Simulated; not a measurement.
Two members of one family (Tetraazaporphyrin complexes), computed with an electronic-structure code in the gas phase; def2 core potentials for Ag, no spin–orbit coupling. HOMO and LUMO are taken over both spins. Binding counts from free atoms in the multiplicity of their measured ground term, without zero-point energy. Names give formal oxidation states. The structures are stationary points that may keep the symmetry of their start.

First: Ag tetraazaporphyrin (doublet, charge 0, PBE-D4/def2-SVP geometry).

Cartesian coordinates in Å:
```
C 2.053 1.358 3.470
C 2.523 0.067 3.427
C 1.851 -0.607 2.314
N 2.093 -1.865 1.923
C 1.576 -2.444 0.832
C 1.722 -3.861 0.487
C 0.996 -4.083 -0.656
C 0.398 -2.807 -1.054
N -0.429 -2.639 -2.091
C -1.068 -1.504 -2.399
C -2.053 -1.358 -3.470
C -2.523 -0.067 -3.427
C -1.852 0.607 -2.313
N -2.093 1.865 -1.922
C -1.576 2.444 -0.832
C -1.722 3.861 -0.487
C -0.995 4.084 0.655
C -0.398 2.807 1.054
N 0.428 2.638 2.092
C 1.068 1.504 2.399
N 0.968 0.287 1.763
N -0.811 1.858 0.147
N -0.968 -0.287 -1.763
N 0.811 -1.858 -0.147
H 2.323 2.164 4.161
H 3.283 -0.410 4.057
H 2.293 -4.575 1.091
H 0.858 -5.018 -1.212
H -2.323 -2.164 -4.161
H -3.282 0.411 -4.057
H -2.293 4.575 -1.091
H -0.856 5.017 1.211
Ag 0.000 0.000 0.000
```

| level | HOMO (eV) | LUMO (eV) | gap (eV) | binding per atom (eV) |
| --- | --- | --- | --- | --- |
| PBE-D4/def2-SVP | -4.20 | -3.89 | 0.31 | 5.71 |
| PBE-D4/def2-TZVP | -4.27 | -3.96 | 0.31 | 5.60 |
| PBE0-D4/def2-SVP | -5.45 | -3.40 | 2.05 | 5.48 |
| PBE0-D4/def2-TZVP | -5.46 | -3.41 | 2.04 | 5.37 |

Metal–donor distances: 4 × N 2.03 Å.

Second: Ca tetraazaporphyrin (singlet, charge 0, PBE-D4/def2-SVP geometry).

```xyz
33

C     0.721    3.649    1.979
C     1.040    4.022    0.698
C     0.590    2.939   -0.184
N     0.874    2.902   -1.494
C     0.691    1.831   -2.279
C     1.248    1.731   -3.633
C     1.012    0.452   -4.065
C     0.310   -0.240   -2.978
N     0.052   -1.556   -2.999
C    -0.369   -2.262   -1.940
C    -0.390   -3.729   -1.919
C    -0.708   -4.102   -0.639
C    -0.886   -2.867    0.131
N    -1.061   -2.857    1.460
C    -0.990   -1.758    2.226
C    -0.923   -1.811    3.690
C    -0.687   -0.531    4.123
C    -0.608    0.313    2.925
N    -0.239    1.602    2.965
C     0.073    2.335    1.888
N    -0.036    1.971    0.566
N    -0.850   -0.455    1.809
N    -0.729   -1.784   -0.702
N     0.086    0.641   -1.946
H     0.933    4.162    2.922
H     1.576    4.913    0.350
H     1.789    2.542   -4.134
H     1.314   -0.029   -5.002
H    -0.134   -4.359   -2.780
H    -0.775   -5.108   -0.208
H    -0.999   -2.734    4.275
H    -0.526   -0.164    5.143
Ca   -1.396    0.342   -0.248
```

Estimate how these quantities change from the first to the second (second minus first).


```csv
level,Δ HOMO (eV),Δ LUMO (eV),Δ gap (eV),Δ binding per atom (eV)
PBE-D4/def2-SVP,-1.15,0.40,1.54,0.11
PBE-D4/def2-TZVP,-1.12,0.38,1.50,0.10
PBE0-D4/def2-SVP,-0.41,0.41,0.82,0.12
PBE0-D4/def2-TZVP,-0.37,0.39,0.77,0.12
```

Wall times with 33 atoms in the input: PBE-D4/def2-TZVP single point (5 runs), 4.1 to 59 s each on 4 to 8 threads, plus one NVIDIA H100 GPU for 4 of the runs; PBE-D4/def2-SVP single point (2 runs), 2.6 to 19 s each on 4 to 8 threads, plus one NVIDIA H100 GPU for one of the runs; PBE0-D4/def2-TZVP single point (5 runs), 3.3 s to 2.5 min each on 4 to 8 threads, plus one NVIDIA H100 GPU for 4 of the runs; PBE0-D4/def2-SVP single point (2 runs), 2.8 to 59 s each on 4 to 8 threads, plus one NVIDIA H100 GPU for one of the runs; PBE-D4/def2-SVP relaxation (2 runs), 16 to 77 s each on 4 to 8 threads, plus one NVIDIA H100 GPU for one of the runs. They ran on 4 to 8 threads of AMD EPYC 7R13 or AMD EPYC 7R43, plus one NVIDIA H100 GPU for 11 of the runs. The times give a sense of scale, and aren't a controlled comparison. The hosts and some GPUs were shared, so the times are rough. The program was a development build.
